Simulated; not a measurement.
Reaction (formal exchange of groups at a C–C bond): `CCCCCCCCC` + `CC#N` → `CCCCCCCC#N` + `CCC`

Calculated with an electronic-structure code (gas phase, PBE0-D4/def2-TZVP geometries, no zero-point term in ΔE). CCSD(T)/CBS adds triple-zeta CCSD(T) − MP2 to the extrapolated MP2 energy (def2 sets, frozen cores). This one scheme is used for every species. DFT in def2-TZVPP. Each species was taken in one conformer, which may not be the lowest.

```tsv
species	r2SCAN energy (Eh)
`CCCCCCCCC`	-354.91056
`CC#N`	-132.72431
`CCCCCCCC#N`	-368.53771
`CCC`	-119.10273
```

(1) Work out ΔE.

Largest T1 diagnostic among the species: 0.012.

## Answers

(1) ΔE = (-368.53771) + (-119.10273) − (-354.91056) − (-132.72431) = -0.00557 Eh = -3.5 kcal/mol. CCSD(T)/CBS gives -2.7 kcal/mol.

In def2-TZVPP, CCSD(T) changes the Hartree–Fock value by +3.6 kcal/mol (the triples alone add +0.4 kcal/mol) and MP2 changes it by +3.7 kcal/mol. The D4 term adds +2.4 kcal/mol with B3LYP and +1.5 kcal/mol with PBE0; it sums over pairs of atoms, weighted by their polarisabilities, and B3LYP, whose exchange is more repulsive, gets the larger term.

B3LYP here is the variant with VWN-RPA as its local correlation; programs differ in this.

Wall-clock times of runs on species here: PBE0-D4/def2-TZVP vibrational analysis (2 runs), 12 s to 1.7 min each. They ran on 2 to 4 threads of Intel Xeon Platinum 8488C (where recorded). Some shared hosts; development build.
